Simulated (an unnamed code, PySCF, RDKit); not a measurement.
Isomers of C3H4O. Isolated molecules, 0 K electronic values unless said otherwise. One relaxed conformer stands for each flexible species; it need not be the lowest. Strings in code marks are SMILES.

Quantity: electronic energy of isomers of C3H4O relative to `CC=C=O`, in kJ/mol. The restricted reference of `C=C=CO` and `CC1=CO1` is unstable towards unrestricted orbitals. Force-field values (RDKit) are differences of steric energies, which aren't made for comparing isomers with other bonds.

Level 1: frozen-core CCSD(T)/cc-pVDZ // B3LYP-D3(BJ)/def2-TZVP (unnamed code)
Level 2: PBE-D3(BJ)/def2-TZVP // B3LYP-D3(BJ)/def2-TZVP (PySCF)
Level 3: HF/3-21G // B3LYP-D3(BJ)/def2-TZVP (PySCF)
Level 4: MMFF94, relaxed from the DFT geometry (RDKit)

```json
[
 {"species": "`O=C1CC1`", "level 1": "87.8", "level 2": "80.7", "level 3": "108.7", "level 4": "94.1"},
 {"species": "`OC1=CC1` (H–O–C–C torsion 180°)", "level 1": "197.2", "level 2": "180.5", "level 3": "245.4", "level 4": "124.2"},
 {"species": "`C#COC`", "level 1": "194.5", "level 2": "197.7", "level 3": "146.1", "level 4": "40.93"},
 {"species": "`CC#CO`", "level 1": "139.5", "level 2": "140.7", "level 3": "108.6", "level 4": "18.42"},
 {"species": "`C=C=CO`", "level 1": "132.5", "level 2": "118.7", "level 3": "133.1", "level 4": "56.0"},
 {"species": "`C=C1CO1`", "level 1": "141.4", "level 2": "122.9", "level 3": "195.7", "level 4": "99.9"},
 {"species": "`CC1=CO1`", "level 1": "310.2", "level 2": "283.7", "level 3": "365.5", "level 4": "233.8"},
 {"species": "`C#CCO`", "level 1": "140.3", "level 2": "147.8", "level 3": "119.3", "level 4": "30.43"}
]
```
